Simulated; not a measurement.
Relaxation of Ta(CH2)Cl3 (CH2Cl3Ta) with RKS r2SCAN-D4/def2-SVP.

```sh
$ dft run in.yaml --threads 4 --pin off --events-out ev --progress --plain --max-ram 3916MiB
```

```yaml
crystal:
  periodic: [false, false, false]
  atoms:
    - {symbol: Ta, position_ang: [0.060670, 0.105920, -0.711990]}
    - {symbol: C, position_ang: [0.013040, 0.015320, 1.294970]}
    - {symbol: H, position_ang: [-0.773140, 0.417480, 1.926780]}
    - {symbol: H, position_ang: [0.767790, -0.446260, 1.924710]}
    - {symbol: Cl, position_ang: [2.128020, -0.122610, -1.478730]}
    - {symbol: Cl, position_ang: [-1.182580, 1.778460, -1.470590]}
    - {symbol: Cl, position_ang: [-1.013800, -1.748320, -1.485140]}
basis:
  gaussian: {orbitals: def2-SVP}
hamiltonian: {xc: r2scan, dispersion: d4}
scf: {lower_state_search: "off"}
output: {orbitals: {seedname: orbitals}}
relax: {f_tol: 0.02, max_steps: 100}
```

Run time 16 s (4 threads of Arm Neoverse V1 on a shared host).

Positions (Å) and forces (eV/Å) at steps 1, 2, 3, 4, 5, 7 of 7:

```xyz
7
step=1 energy=-40178.9719 eV
Ta    0.061    0.106   -0.712   -0.488   -0.834    3.007
C     0.013    0.015    1.295    0.138    0.241   -2.411
H    -0.773    0.417    1.927   -0.628    0.309    0.113
H     0.768   -0.446    1.925    0.587   -0.373    0.110
Cl    2.128   -0.123   -1.479    1.528   -0.062   -0.374
Cl   -1.183    1.778   -1.471   -0.815    1.280   -0.362
Cl   -1.014   -1.748   -1.485   -0.322   -0.562   -0.082
7
step=2 energy=-40179.2446 eV
Ta    0.044    0.077   -0.693    0.104    0.192   -0.774
C     0.057    0.095    1.209   -0.264   -0.509    0.544
H    -0.820    0.395    1.817    0.111    0.174   -0.148
H     0.769   -0.502    1.814    0.076    0.197   -0.160
Cl    2.239   -0.101   -1.395   -0.309    0.025    0.181
Cl   -1.220    1.886   -1.385    0.179   -0.257    0.179
Cl   -1.070   -1.851   -1.367    0.104    0.179    0.179
7
step=3 energy=-40179.2251 eV rejected
Ta    0.025    0.046   -0.741    0.015    0.028   -0.016
C    -0.016   -0.036    1.164    0.303    0.544    1.321
H    -0.790    0.485    1.809    0.479   -0.531   -0.650
H     0.831   -0.431    1.806   -0.697    0.135   -0.642
Cl    2.250   -0.086   -1.331   -0.224   -0.003    0.035
Cl   -1.212    1.902   -1.321    0.111   -0.196    0.034
Cl   -1.087   -1.881   -1.386    0.012    0.022   -0.081
7
step=4 energy=-40179.2696 eV
Ta    0.051    0.091   -0.719   -0.127   -0.227    0.509
C     0.029    0.045    1.207    0.009    0.024   -0.726
H    -0.842    0.442    1.758    0.205   -0.092    0.156
H     0.819   -0.498    1.756   -0.181    0.125    0.159
Cl    2.242   -0.117   -1.340    0.122    0.025   -0.028
Cl   -1.235    1.880   -1.330   -0.042    0.120   -0.030
Cl   -1.065   -1.843   -1.331    0.013    0.024   -0.040
7
step=5 energy=-40179.2822 eV
Ta    0.016    0.028   -0.714    0.241    0.439   -0.190
C     0.023    0.033    1.193   -0.052   -0.091    0.106
H    -0.797    0.460    1.793   -0.018    0.010    0.008
H     0.808   -0.459    1.790    0.018   -0.008    0.008
Cl    2.224   -0.069   -1.339   -0.090   -0.059    0.032
Cl   -1.187    1.885   -1.331    0.002   -0.108    0.035
Cl   -1.086   -1.879   -1.391   -0.101   -0.184    0.001
7
step=7 energy=-40179.2909 eV
Ta    0.035    0.063   -0.722    0.001    0.002    0.003
C     0.023    0.034    1.188    0.000   -0.002   -0.001
H    -0.806    0.449    1.786    0.006   -0.003   -0.001
H     0.805   -0.468    1.783   -0.006    0.004   -0.001
Cl    2.237   -0.099   -1.338   -0.002    0.000    0.000
Cl   -1.219    1.885   -1.329    0.000   -0.002    0.000
Cl   -1.075   -1.863   -1.368    0.000    0.001    0.000
```

In the def2 sets Ta takes a core potential; there is no spin–orbit coupling. The restricted singlet is unstable towards broken spin symmetry in Hartree–Fock (as tested in another run); at r2SCAN-D4/def2-SVP this wasn't settled.
